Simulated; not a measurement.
Family: Si29H36 with surface Si-H replaced by Si-OH. Isolated molecules, 0 K electronic values unless said otherwise. Each species was relaxed from one start; no search for lower structures was made at this level. All members: neutral, multiplicity 1. Level: PBE-D3(BJ)/def2-SVP.  The ionisation energy is E(N − 1 electrons) − E(N electrons) at the parent's geometry.

```csv
species,k (number of OH groups),vertical ionisation energy (Delta-SCF) (eV)
Si29H36 nanodot,0,7.55
"Si29H35(OH)1 nanodot, groups spread as far apart as possible",1,7.45
"Si29H34(OH)2 nanodot, groups spread as far apart as possible",2,7.39
"Si29H32(OH)4 nanodot, groups spread as far apart as possible",4,7.29
"Si29H30(OH)6 nanodot, groups spread as far apart as possible",6,withheld
"Si29H24(OH)12 nanodot, groups spread as far apart as possible",12,6.87
```

### Question
Fit vertical ionisation energy (Delta-SCF) = a + b·x to the 5 complete rows by least squares, with x = k, the number of OH groups. Give a, b and the rms residual, and predict the withheld value.

### Answer
Means of the 5 rows: x̄ = 3.8, ȳ = 7.31 eV. Σ(x − x̄)² = 92.8 and Σ(x − x̄)(y − ȳ) = -5.06, so b = -0.055 and a = ȳ − b·x̄ = 7.519 eV. The rms residual is 0.019 eV. At x = 6 the line gives 7.19 eV. The run for Si29H30(OH)6 nanodot, groups spread as far apart as possible gave 7.18 eV, so the line is off by 0.01 eV, within twice the rms residual.

Codes: unnamed code.
